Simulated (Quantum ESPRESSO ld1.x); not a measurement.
All-electron atom: Fm LXXIV in [Ar] 3d9. Method: Dirac Kohn-Sham, PBEsol, spin-unpolarised, spherical densities, point nucleus; open shells are shared between the two j in proportion to 2j + 1; computed with ld1.x of Quantum ESPRESSO 7.5.

Normalised radial functions P(r) = r R(r) (large component), r in bohr:

r,4p1/2
0.001454,0.1420
0.001834,0.1737
0.002313,0.2136
0.002941,0.2659
0.003708,0.3298
0.004714,0.4126
0.005945,0.5111
0.007558,0.6327
0.009531,0.7662
0.01212,0.9098
0.01528,1.0320
0.01943,1.1013
0.0245,1.0575
0.03114,0.8299
0.03927,0.3857
0.04953,-0.2621
0.06297,-0.9989
0.07941,-1.4830
0.1009,-1.3709
0.1273,-0.4817
0.1618,0.9634
0.2041,2.1262
0.2595,2.3539
0.3272,1.6511
0.416,0.7142
0.5246,0.1885
0.6669,0.0248
0.841,0.0016

4p1/2 (empty): eigenvalue -5885.1 eV, 2 radial nodes at r = 0.0454, 0.139 bohr, <r> = 0.241 bohr, 90 % of the charge inside 0.346 bohr.

Timing: the run behind this took 0.6 s of wall time on one thread (processor not recorded).
